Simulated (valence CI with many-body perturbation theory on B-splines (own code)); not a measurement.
Forbidden lines of Rf54+

Calculated by valence CI with perturbative core correlation (CI+MBPT): four valence electrons over a frozen Dirac-Fock core [Kr] 4d10, radial functions for each j: 8 s, 8 p, 9 d, 9 f, 6 g, 3 h, 2 i, with the one-electron correlation potential Σ1, the two-electron term Σ2, the three-electron term Σ3, Breit, model QED; selected CI, second order for the rest, scaled by the run's own slope (own B-spline code, finite nucleus).

No measured spectrum was set against this ion. As an estimate, large intervals hold to a few tenths of a per cent, small ones and those within an open d or f shell to about a per cent. Core correlation moves these levels by up to 14000 cm⁻¹, and in measured spectra 5 to 20 % of such shifts remained as error; rates that hang on mixing are uncertain with them. Only levels of the ground parity were solved; by the run's estimate the other parity begins above the list, which can be wrong where configurations are misplaced. The start configuration was taken from a lighter ion of the sequence.

Lines 1 to 50 of 120 in falling wavelength, among levels below 717540 cm⁻¹, chosen from the decays that carry over 1 % of a level's rate. Wavelengths and rates use the calculated energies. Electric multipoles are in the length gauge, E1 and E2 with the static RPA response of the core. S is in atomic units (e²a₀⁴ for E2 and M2, e²a₀⁶ for E3), for M1 in squared Bohr magnetons. Weak lines are less certain than strong ones. Lines between different terms over intervals too small for the method are left out, as are lines whose strength nearly cancels.

Levels are named by their leading jj configuration (3d3/2^4 stands for four electrons in 3d with j = 3/2), which in mixed levels can hold well under half, so a name can repeat and another be missing. Letters in brackets count levels of one name in rising energy.

```tsv
λ vac (Å)	Upper	Lower	Type	A (s⁻¹)	S (a.u.)
19570	(4f5/2^3 4f7/2) J=8	(4f5/2^3 4f7/2) J=7	M1	1.01e+00	4.75e+00
12960	(4f5/2^3 4f7/2) J=7	(4f5/2^3 4f7/2) J=6 [a]	M1	6.21e+00	7.53e+00
3401	(4f5/2^3 4f7/2) J=5 [c]	(4f5/2^3 4f7/2) J=4 [c]	M1	2.26e+02	3.63e+00
3176	(4f5/2^3 4f7/2) J=3 [c]	(4f5/2^3 4f7/2) J=4 [c]	M1	3.55e+02	2.95e+00
2075	(4f5/2^3 4f7/2) J=6 [a]	(4f5/2^3 4f7/2) J=5 [a]	M1	2.11e+03	9.08e+00
1952	(4f5/2^2 4f7/2^2) J=8 [b]	(4f5/2^2 4f7/2^2) J=7 [a]	M1	1.07e+03	5.03e+00
1883	(4f5/2^4) J=2	(4f5/2^4) J=4	E2	3.87e-02	4.09e-03
1837	(4f5/2^3 4f7/2) J=5 [b]	(4f5/2^3 4f7/2) J=6 [a]	M1	3.98e+02	1.01e+00
1798	(4f5/2^3 4f7/2) J=2 [c]	(4f5/2^3 4f7/2) J=1 [b]	M1	2.58e+03	2.78e+00
1527	(4f5/2^3 4f7/2) J=4 [b]	(4f5/2^3 4f7/2) J=3 [b]	M1	2.10e+03	2.50e+00
1388	(4f5/2^3 4f7/2) J=5 [b]	(4f5/2^3 4f7/2) J=4 [a]	M1	2.06e+03	2.25e+00
1310	(4f5/2^3 4f7/2) J=4 [b]	(4f5/2^3 4f7/2) J=3 [a]	M1	3.29e+02	2.47e-01
1287	(4f5/2^3 4f7/2) J=5 [c]	(4f5/2^3 4f7/2) J=4 [b]	M1	2.55e+03	2.22e+00
1253	(4f5/2^3 4f7/2) J=3 [c]	(4f5/2^3 4f7/2) J=4 [b]	M1	5.94e+02	3.03e-01
1245	(4f5/2^3 4f7/2) J=4 [c]	(4f5/2^3 4f7/2) J=5 [b]	M1	1.62e+03	1.04e+00
1193	(4f5/2^3 4f7/2) J=6 [b]	(4f5/2^3 4f7/2) J=5 [b]	M1	7.94e+02	6.49e-01
1087	(4f5/2^2 4f7/2^2) J=6 [b]	(4f5/2^2 4f7/2^2) J=6 [a]	M1	2.23e+03	1.38e+00
974.4	(4f5/2^3 4f7/2) J=5 [b]	(4f5/2^3 4f7/2) J=5 [a]	M1	1.70e+03	6.43e-01
960.4	(4f5/2^3 4f7/2) J=4 [b]	(4f5/2^3 4f7/2) J=4 [a]	M1	3.37e+02	9.96e-02
911.1	(4f5/2^3 4f7/2) J=5 [c]	(4f5/2^3 4f7/2) J=5 [b]	M1	1.16e+03	3.57e-01
879.0	(4f5/2^3 4f7/2) J=4 [c]	(4f5/2^3 4f7/2) J=3 [b]	M1	1.55e+04	3.51e+00
860.9	(4f5/2^4) J=0	(4f5/2^4) J=2	E2	8.55e+00	3.61e-03
766.0	(4f5/2^3 4f7/2) J=6 [b]	(4f5/2^3 4f7/2) J=7	M1	1.58e+03	3.42e-01
755.7	(4f5/2^3 4f7/2) J=3 [c]	(4f5/2^3 4f7/2) J=2 [b]	M1	1.43e+03	1.60e-01
753.3	(4f5/2^3 4f7/2) J=2 [c]	(4f5/2^3 4f7/2) J=2 [b]	M1	4.15e+03	3.29e-01
749.3	(4f5/2^2 4f7/2^2) J=5 [b]	(4f5/2^3 4f7/2) J=6 [b]	M1	2.93e+03	5.02e-01
742.5	(4f5/2^3 4f7/2) J=4 [b]	(4f5/2^3 4f7/2) J=5 [a]	M1	7.06e+02	9.64e-02
723.3	(4f5/2^3 4f7/2) J=6 [b]	(4f5/2^3 4f7/2) J=6 [a]	M1	3.83e+02	6.99e-02
688.4	(4f5/2^3 4f7/2) J=3 [c]	(4f5/2^3 4f7/2) J=3 [b]	M1	3.93e+03	3.33e-01
686.7	(4f5/2^2 4f7/2^2) J=4 [c]	(4f5/2^3 4f7/2) J=4 [c]	M1	1.61e+04	1.74e+00
686.4	(4f5/2^3 4f7/2) J=2 [c]	(4f5/2^3 4f7/2) J=3 [b]	M1	3.26e+02	1.96e-02
672.4	(4f5/2^2 4f7/2^2) J=3 [b]	(4f5/2^3 4f7/2) J=4 [c]	M1	6.39e+03	5.05e-01
656.2	(4f5/2^3 4f7/2) J=3 [c]	(4f5/2^3 4f7/2) J=2 [a]	M1	4.72e+03	3.46e-01
656.1	(4f5/2^3 4f7/2) J=4 [c]	(4f5/2^3 4f7/2) J=4 [a]	M1	5.07e+03	4.78e-01
654.4	(4f5/2^3 4f7/2) J=2 [c]	(4f5/2^3 4f7/2) J=2 [a]	M1	2.29e+03	1.19e-01
640.4	(4f5/2^3 4f7/2) J=3 [c]	(4f5/2^3 4f7/2) J=3 [a]	M1	4.84e+02	3.30e-02
638.7	(4f5/2^3 4f7/2) J=2 [c]	(4f5/2^3 4f7/2) J=3 [a]	M1	1.79e+03	8.64e-02
630.7	(4f5/2^2 4f7/2^2) J=0 [a]	(4f5/2^3 4f7/2) J=1 [b]	M1	1.38e+04	1.28e-01
609.1	(4f5/2^3 4f7/2) J=5 [c]	(4f5/2^3 4f7/2) J=6 [a]	M1	1.08e+03	9.99e-02
572.6	(4f5/2^2 4f7/2^2) J=5 [a]	(4f5/2^3 4f7/2) J=5 [b]	M1	4.64e+04	3.55e+00
568.1	(4f5/2^2 4f7/2^2) J=4 [b]	(4f5/2^3 4f7/2) J=4 [b]	M1	1.73e+04	1.06e+00
553.4	(4f5/2^2 4f7/2^2) J=6 [a]	(4f5/2^3 4f7/2) J=6 [a]	M1	4.42e+04	3.61e+00
550.0	(4f5/2^3 4f7/2) J=5 [c]	(4f5/2^3 4f7/2) J=4 [a]	M1	3.25e+03	2.21e-01
546.5	(4f5/2^3 4f7/2) J=4 [c]	(4f5/2^3 4f7/2) J=5 [a]	M1	3.73e+02	2.03e-02
543.7	(4f5/2^3 4f7/2) J=3 [c]	(4f5/2^3 4f7/2) J=4 [a]	M1	5.36e+02	2.24e-02
536.3	(4f5/2^3 4f7/2) J=6 [b]	(4f5/2^3 4f7/2) J=5 [a]	M1	1.57e+03	1.16e-01
528.2	(4f5/2^3 4f7/2) J=1 [b]	(4f5/2^4) J=0	M1	1.71e+05	2.80e+00
526.7	(4f5/2^3 4f7/2) J=1 [a]	(4f5/2^4) J=2	M1	1.31e+05	2.13e+00
515.6	(4f5/2^2 4f7/2^2) J=4 [c]	(4f5/2^3 4f7/2) J=4 [b]	M1	1.00e+04	4.59e-01
507.6	(4f5/2^2 4f7/2^2) J=3 [b]	(4f5/2^3 4f7/2) J=4 [b]	M1	3.79e+04	1.29e+00
```

The run behind this took 4.5 min of wall time on one thread of Intel Xeon at 2.3 GHz. The host was shared with other jobs.
